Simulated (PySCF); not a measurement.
**Spinor energies of Lr⁺ (lawrencium, charge +1)**

Start: [Rn] 5f14 7s2. Calculated with PySCF 2.14 in dyall-v2z with one added diffuse shell each of s, p, d, f type (27s24p18d13f, 280 functions): generalised Hartree-Fock with the X2C-1e Hamiltonian and a Gaussian nucleus; spin-orbit coupling (SO) screened by Boettger's factors.

```tsv
spinor shell	electrons	ε, screened SO (eV)	weight of nominal j (screened SO)	rms radius, screened SO (bohr)
1s1/2	2	-153900.2	1.000	0.0127
2s1/2	2	-30289.4	1.000	0.0517
2p1/2	2	-29310.8	1.000	0.0427
2p3/2	4	-22493.3	1.000	0.0538
3s1/2	2	-8015.3	1.000	0.133
3p1/2	2	-7565.6	1.000	0.125
3p3/2	4	-5933.6	1.000	0.147
3d3/2	4	-5250.1	1.000	0.127
3d5/2	6	-4941.6	1.000	0.132
4s1/2	2	-2227.5	1.000	0.283
4p1/2	2	-2015.8	1.000	0.280
4p3/2	4	-1561.6	1.000	0.321
4d3/2	4	-1232.5	1.000	0.316
4d5/2	6	-1151.3	1.000	0.327
4f5/2	6	-715.53	1.000	0.309
4f7/2	8	-692.93	1.000	0.314
5s1/2	2	-545.73	1.000	0.571
5p1/2	2	-454.83	1.000	0.589
5p3/2	4	-335.43	1.000	0.673
5d3/2	4	-201.49	1.000	0.737
5d5/2	6	-182.99	1.000	0.767
6s1/2	2	-91.709	1.000	1.26
6p1/2	2	-61.181	1.000	1.39
6p3/2	4	-40.578	1.000	1.69
5f5/2	6	-30.652	1.000	1.05
5f7/2	8	-27.604	1.000	1.09
7s1/2	2	-13.290	1.000	3.53
```

```json
{"quantity": "E (hartree)", "screened SO": "-37679.73225"}
{"quantity": "M_J", "screened SO": "0"}
{"quantity": "⟨J²⟩", "screened SO": "0.000"}
{"quantity": "⟨L²⟩", "screened SO": "0.759"}
{"quantity": "⟨S²⟩", "screened SO": "0.759"}
```

Breit and QED terms are absent; they matter most for the inner s and p1/2 levels.

Densities and radii are taken from the X2C orbitals without a picture-change correction, which distorts them close to the nucleus.

The PySCF run behind this needed 47 s of wall time on 8 threads of Arm Neoverse V2. The host was shared with other jobs, which can slow a run. Work shared with other runs, such as the integrals, isn't counted.
